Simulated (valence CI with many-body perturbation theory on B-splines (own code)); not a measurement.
**Mc32+: calculated level list**

Level of theory: relativistic CI+MBPT: five valence electrons over a frozen Dirac-Fock core [Xe] 4f14 5d10, radial functions for each j: 7 s, 7 p, 7 d, 7 f, 4 g, 2 h, with the one-electron correlation potential Σ1, the two-electron term Σ2, the three-electron term Σ3, Breit, model QED; selected CI, second order for the rest, scaled by the run's own slope (own B-spline code, finite nucleus).

The last digits are not significant, and no measured levels were compared; by estimate large intervals hold to a few tenths of a per cent, small ones and those within an open d or f shell to about a per cent. Among the levels kept, up to 990 cm⁻¹ of a level comes from second order outside the variational space, and about a tenth of that is noise between levels of different J, which matters for small intervals. The start configuration was taken from a lighter ion of the sequence.

Levels 91 to 135 of 210, with energies above the lowest level, (5f5/2^5) J=5/2. "Leading %" is the weight of the configuration and term that name the level; weights of strongly mixed levels are sums over their largest components and can fall short. In the jj column 3d3/2^4 stands for four electrons in 3d with j = 3/2.

```tsv
No.	Configuration	Term	J	E (eV)	Leading %	Second component	g	Leading jj
91	5f4 6s	6G	11/2	27.845	20	20 % 5f4 6s 4H	1.140	5f5/2^3 5f7/2 6s (76 %)
92	5f3 6s2	2D°	3/2	27.872	24	19 % 5f5 4D°	0.974	5f5/2^3 6s^2 (51 %)
93	5f4 6s	6D	5/2	27.934	44	14 % 5f4 6s 4F	1.429	5f5/2^3 5f7/2 6s (73 %)
94	5f4 6s	2P	1/2	27.950	35	35 % 5f4 6s 4D	1.174	5f5/2^3 5f7/2 6s (90 %)
95	5f4 6s	6I	13/2	28.383	40	20 % 5f4 6s 2K	1.089	5f5/2^2 5f7/2^2 6s (74 %)
96	5f5	4K°	17/2	28.419	45	30 % 5f5 2L°	1.083	5f5/2^3 5f7/2^2 (79 %)
97	5f5	6H°	15/2	28.503	35	20 % 5f5 4M°	1.103	5f5/2^2 5f7/2^3 (83 %)
98	5f3 6s2	4G°	5/2	28.981	26	23 % 5f3 6s2 2F°	0.916	5f5/2^3 6s^2 (61 %)
99	5f5	4I°	11/2	29.067	23	18 % 5f5 4H°	1.057	5f5/2^2 5f7/2^3 (52 %)
100	5f4 6s	6I	11/2	29.091	28	24 % 5f4 6s 4I	0.980	5f5/2^2 5f7/2^2 6s (84 %)
101	5f5	6H°	13/2	29.178	23	20 % 5f5 2K°	1.062	5f5/2^2 5f7/2^3 (65 %)
102	5f4 6s	2I	11/2	29.179	24	20 % 5f4 6s 4K	1.045	5f5/2^3 5f7/2 6s (81 %)
103	5f5	2H°	9/2	29.313	25	25 % 5f5 2G°	0.994	5f5/2^3 5f7/2^2 (77 %)
104	5f4 6s	6I	15/2	29.395	48	21 % 5f4 6s 4L	1.109	5f5/2^2 5f7/2^2 6s (84 %)
105	5f4 6s	2G	7/2	29.419	19	15 % 5f4 6s 4H	1.107	5f5/2^3 5f7/2 6s (82 %)
106	5f5	4F°	5/2	29.431	32	29 % 5f5 4G°	0.907	5f5/2^2 5f7/2^3 (86 %)
107	5f5	4H°	7/2	29.457	28	27 % 5f5 6F°	1.046	5f5/2^2 5f7/2^3 (84 %)
108	5f5	4K°	15/2	29.745	28	26 % 5f5 2K°	1.080	5f5/2^3 5f7/2^2 (61 %)
109	5f5	2G°	9/2	29.962	22	20 % 5f5 4G°	1.131	5f5/2^2 5f7/2^3 (69 %)
110	5f4 6s	4I	9/2	30.142	20	17 % 5f4 6s 4H	1.018	5f5/2^3 5f7/2 6s (70 %)
111	5f5	4F°	7/2	30.151	23	23 % 5f5 4D°	1.131	5f5/2^3 5f7/2^2 (64 %)
112	5f4 6s	6I	17/2	30.160	32	31 % 5f4 6s 4M	1.119	5f5/2^2 5f7/2^2 6s (89 %)
113	5f4 6s	4D	3/2	30.289	28	17 % 5f4 6s 2D	1.032	5f5/2^3 5f7/2 6s (73 %)
114	5f5	2H°	11/2	30.352	32	30 % 5f5 4H°	1.102	5f5/2^3 5f7/2^2 (86 %)
115	5f5	4D°	5/2	30.368	23	18 % 5f5 4F°	1.060	5f5/2^3 5f7/2^2 (57 %)
116	5f5	4K°	17/2	30.394	38	29 % 5f5 4M°	1.066	5f5/2^2 5f7/2^3 (86 %)
117	5f5	4D°	3/2	30.400	31	19 % 5f5 2P°	1.180	5f5/2^2 5f7/2^3 (74 %)
118	5f4 6s	4G	5/2	30.423	27	13 % 5f4 6s 4D	0.986	5f5/2^3 5f7/2 6s (73 %)
119	5f5	2I°	13/2	30.514	33	28 % 5f5 2K°	1.058	5f5/2^3 5f7/2^2 (83 %)
120	5f5	4M°	19/2	30.575	60	24 % 5f5 2M°	1.043	5f5/2^2 5f7/2^3 (97 %)
121	5f5	4G°	9/2	30.581	29	22 % 5f5 4F°	1.114	5f5/2^3 5f7/2^2 (74 %)
122	5f4 6s	6F	7/2	30.598	19	16 % 5f4 6s 4H	1.015	5f5/2^2 5f7/2^2 6s (91 %)
123	5f4 6s	4H	9/2	30.672	20	19 % 5f4 6s 6F	1.092	5f5/2^2 5f7/2^2 6s (79 %)
124	5f5	4F°	5/2	30.728	28	19 % 5f5 4D°	1.099	5f5/2^3 5f7/2^2 (64 %)
125	5f4 6s	6F	5/2	30.762	33	22 % 5f4 6s 2D	1.094	5f5/2^2 5f7/2^2 6s (79 %)
126	5f4 6s	6F	3/2	30.861	31	18 % 5f4 6s 2D	1.042	5f5/2^2 5f7/2^2 6s (82 %)
127	5f5	4I°	9/2	30.872	26	24 % 5f5 4G°	1.055	5f5/2^2 5f7/2^3 (89 %)
128	5f5	4P°	1/2	30.946	66	19 % 5f5 4D°	1.725	5f5/2^2 5f7/2^3 (92 %)
129	5f4 6s	4I	11/2	31.017	35	15 % 5f4 6s 6F	1.118	5f5/2^2 5f7/2^2 6s (93 %)
130	5f4 6s	4I	13/2	31.172	42	30 % 5f4 6s 4L	0.990	5f5/2^2 5f7/2^2 6s (97 %)
131	5f5	4K°	15/2	31.262	49	17 % 5f5 4L°	1.053	5f5/2^2 5f7/2^3 (81 %)
132	5f4 6s	4F	9/2	31.295	21	14 % 5f4 6s 4H	1.129	5f5/2^2 5f7/2^2 6s (90 %)
133	5f5	4D°	3/2	31.328	28	20 % 5f5 2P°	1.195	5f5/2^3 5f7/2^2 (60 %)
134	5f5	4M°	21/2	31.406	52	47 % 5f5 2O°	1.050	5f5/2^2 5f7/2^3 (96 %)
135	5f5	4L°	19/2	31.498	51	33 % 5f5 2N°	1.070	5f5/2^2 5f7/2^3 (98 %)
```

Where two levels of one J and parity lie close, their mixing, g and order are uncertain.

Cost: the calculation behind this needed 21 min of wall time on one thread of Intel Xeon at 2.3 GHz. The host was shared with other jobs, which can slow a run.
